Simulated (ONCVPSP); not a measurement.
## actinium: variants of one ONCV potential

Base potential:

* Element: Ac
* Generator: ONCVPSP 4.0.1
* Type: optimised norm-conserving Vanderbilt (ONCV)
* Functional: LDA (Perdew-Wang 92)
* Relativity: scalar-relativistic
* Frozen core: [Rn]
* Valence charge: 3
* Reference configuration: 6d1 7s1.75 7p0.25
* Partial waves: 7s: rc 3.85 bohr, ncon 5, nbas 8, qcut 1.6 1/bohr, 1 projector; 7p: rc 4.00 bohr, ncon 4, nbas 9, qcut 1.6 1/bohr, 2 projectors, debl 3.1 Ha; 6d: rc 2.90 bohr, ncon 3, nbas 6, qcut 3.5 1/bohr, 2 projectors, debl 3.1 Ha; f scattering state at 0.36 Ha: rc 3.20 bohr, ncon 3, nbas 6, qcut 3.8 1/bohr, 2 projectors, debl 2.7 Ha
* Local potential: polynomial inside 2.25 bohr (lpopt 5, dvloc0 6 Ha)
* Core correction: Teter function, fcfact 4.25, rcfact 1.45

In the f channel the program set the typed energies aside and used -0.016, 2.684 Ha.

Cutoffs, loose and tight: the cutoffs (Ha) at which the residual kinetic energy of the hardest occupied pseudo-wave falls to 1 and 0.1 mHa per electron. They do not see the model core or the augmentation charge, which bear on the density cutoff. Test errors are all-electron minus pseudo excitation energies from the reference, over the configurations 6d1 7s2 7p0; 6d1 7s1 7p0; 6d1 7s0 7p0; 6d1 7s0 7p2. A dash means not determined; rows that change the core or the reference have their own tests.

For the base: The cutoffs count occupied waves only; projector 2 of the f channel, the hardest unoccupied one, needs 48 Ha at the loose tolerance.

A true bound ghost makes a file unfit for plane-wave use even where its test errors are small: the radial tests pick states by their node count and pass the ghost by.

```csv
change,outcome,"cutoff, loose","cutoff, tight",bound ghosts,GHOST(+) flags above zero,largest test error (meV)
base,"generated, projector energies reset by the program",3.8 Ha,6.6 Ha,none,"p, f",-167
"all radii but the core radius scaled by about 0.78 (s 3.02, p 3.14, d 2.28, f 2.50 bohr); local potential polynomial inside 1.76 bohr (lpopt 5, dvloc0 6 Ha)","failed: optimize: ERROR ps0norm > uunorm, code will stop",–,–,–,–,–
"all radii but the core radius scaled by about 0.87 (s 3.34, p 3.48, d 2.52, f 2.78 bohr); local potential polynomial inside 1.96 bohr (lpopt 5, dvloc0 6 Ha)","failed: optimize: ERROR ps0norm > uunorm, code will stop",–,–,–,–,–
"all radii but the core radius scaled by about 1.05 (s 4.04, p 4.20, d 3.04, f 3.36 bohr); local potential polynomial inside 2.36 bohr (lpopt 5, dvloc0 6 Ha)","generated, projector energies reset by the program",3.8 Ha,6.8 Ha,none,"p, d",-166
"all radii but the core radius scaled by about 1.12 (s 4.30, p 4.46, d 3.24, f 3.56 bohr); local potential polynomial inside 2.50 bohr (lpopt 5, dvloc0 6 Ha)","generated, projector energies reset by the program",3.8 Ha,6.8 Ha,none,none,-168
"all radii but the core radius scaled by about 1.17 (s 4.48, p 4.66, d 3.38, f 3.74 bohr); local potential polynomial inside 2.62 bohr (lpopt 5, dvloc0 6 Ha)","generated, projector energies reset by the program",3.8 Ha,6.5 Ha,none,p,-171
"all radii but the core radius scaled by about 1.24 (s 4.78, p 4.96, d 3.60, f 3.96 bohr); local potential polynomial inside 2.80 bohr (lpopt 5, dvloc0 6 Ha)","generated, projector energies reset by the program",3.7 Ha,5.7 Ha,none,"s, p",-181
"all radii but the core radius scaled by about 1.34 (s 5.14, p 5.34, d 3.88, f 4.28 bohr); local potential polynomial inside 3.00 bohr (lpopt 5, dvloc0 6 Ha)","generated, projector energies reset by the program",3.6 Ha,4.7 Ha,s,p,-201
```

Task: What comes out with this change to the base: all radii but the core radius scaled by about 0.92 (s 3.56, p 3.70, d 2.68, f 2.96 bohr); local potential polynomial inside 2.08 bohr (lpopt 5, dvloc0 6 Ha)?

Result: outcome: generated, projector energies reset by the program; cutoff, loose: 3.7 Ha; cutoff, tight: 18 Ha; bound ghosts: none; GHOST(+) flags above zero: p; largest test error (meV): -171.

Reading the sweep of the scale of all radii but the core radius (base = 1) (base included, trends over the rows without a ghost): The loose cutoff stays near 3.8 Ha. The median size of the test errors (rows with all tests solved) rises from 22.5 meV at 0.92 to 37.3 meV at 1.24. More of the atom is replaced by a form fitted at one configuration, so other configurations suffer as the radius grows. Bound ghosts are found at 1.34. The generation fails at 0.78, 0.87.

Run times: 9 timed runs behind this (2 unconverged or failed) lasted 0.52 to 11 s of wall time each (median 6.9 s), on one thread (processor not recorded).
